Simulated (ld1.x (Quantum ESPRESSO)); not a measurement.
## Pseudopotential generation for terbium (Tb): ultrasoft, LDA (PZ), scalar-relativistic.

```json
{"Element": "terbium", "Generator": "ld1.x (Quantum ESPRESSO) 7.5", "Type": "ultrasoft", "Functional": "LDA (PZ)", "Relativity": "scalar-relativistic", "Frozen core": "[Kr]", "Valence charge": "29", "Reference configuration": "4d10 4f9 5s2 5p6 5d0 6s1 6p0 (charge +1)", "Partial waves": "5s (bound): rcut 1.85, rcutus 2.60 bohr; 6s (bound): rcut 1.85, rcutus 2.60 bohr; 5p (bound): rcut 2.05, rcutus 2.50 bohr; 6p (bound, empty): rcut 2.05, rcutus 2.50 bohr; 4d (bound): rcut 0.85, rcutus 0.95 bohr; 5d (bound, empty): rcut 0.85, rcutus 0.95 bohr; 4f (bound): rcut 1.10, rcutus 1.40 bohr; 4f channel at 2.2 Ry: rcut 1.10, rcutus 1.40 bohr", "Local potential": "all-electron potential smoothed inside 2.50 bohr (lloc = -1)", "Core correction": "a·sin(br)/r model core, default radius (core density twice the valence density)", "Augmentation charge": "built from norm-conserving waves at rcut, not smoothed further"}
```

Problem. Does this generation succeed?

Solution. No. ld1.x (Quantum ESPRESSO) 7.5 stopped with "chargeps: negative rho": the pseudo-density turned negative during the self-consistent test, most likely because a state had been found with a wrong node count and its wave set to zero before. Before that it printed "Warning: n=3, l=2 expected 0 nodes, found 1".

The run behind this lasted 3.3 s of wall time on one thread (processor not recorded).
